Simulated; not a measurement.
The numbers below are computed, except where a source is named.
Neutral palladium, 46 electrons, occupied as [Ar] 3d10 4s2 4p5 4d10 5p1 (not the ground configuration). Level of theory: non-relativistic Kohn-Sham, PBE, spin-polarised, spherical densities, point nucleus; open shells are filled with parallel spins first (spin-orbit coupling, left out, can overturn this in heavy ions); relativity is left out, which matters for an element this heavy (a radial shooting solver on a logarithmic mesh with Libxc functionals).

Normalised radial functions P(r) = r R(r), r in bohr:

```
   r/bohr * 4s up, o 4p up (the largest magnitude, 1.18, reaches the edge; | marks zero, & curves that meet)
 0.005855                             o   *
 0.006871                             o   *
 0.007999                             |o   *
 0.009313                             |o   *
  0.01084                             |o   *
  0.01262                             |o    *
  0.01469                             | o   *
   0.0171                             | o   *
  0.01991                             |  o  *
  0.02337                             |  o *
   0.0272                             |   &
  0.03167                             |  * o
  0.03687                             | *   o
  0.04292                             *      o
  0.04997                           * |       o
  0.05817                        *    |        o
  0.06772                      *      |        o
  0.07947                    *        |        o
  0.09251                   *         |       o
   0.1077                    *        |     o
   0.1254                     *       |   o
    0.146                         *   o
   0.1699                         o   *
   0.1978                     o       |     *
   0.2303                 o           |          *
   0.2703               o             |             *
   0.3146                o            |              *
   0.3663                   o         |           *
   0.4264                         o   |    *
   0.4964                         *   |   o
   0.5779                *            |           o
   0.6727        *                    |                  o
   0.7832   *                         |                       o
   0.9191  *                          |                         o
     1.07     *                       |                       o
    1.246          *                  |                   o
     1.45                *            |              o
    1.688                     *       |          o
    1.965                        *    |      o
    2.288                           * |   o
    2.663                            *| o
    3.126                             *o
    3.639                             &
    4.236                             &
    4.931                             &
    5.741                             &
    6.683                             &
     7.78                             &
    9.058                             &
    10.63                             &
    12.37                             &
    14.41                             &
    16.77                             &
```

4s up: eigenvalue -85.777 eV, 3 radial nodes at r = 0.0426, 0.167, 0.466 bohr, <r> = 0.972 bohr, 90 % of the charge inside 1.41 bohr. 4p up: eigenvalue -56.209 eV, 2 radial nodes at r = 0.146, 0.464 bohr, <r> = 1.05 bohr, 90 % of the charge inside 1.55 bohr.

The run behind this took 0.17 s of wall time on one thread (processor not recorded).
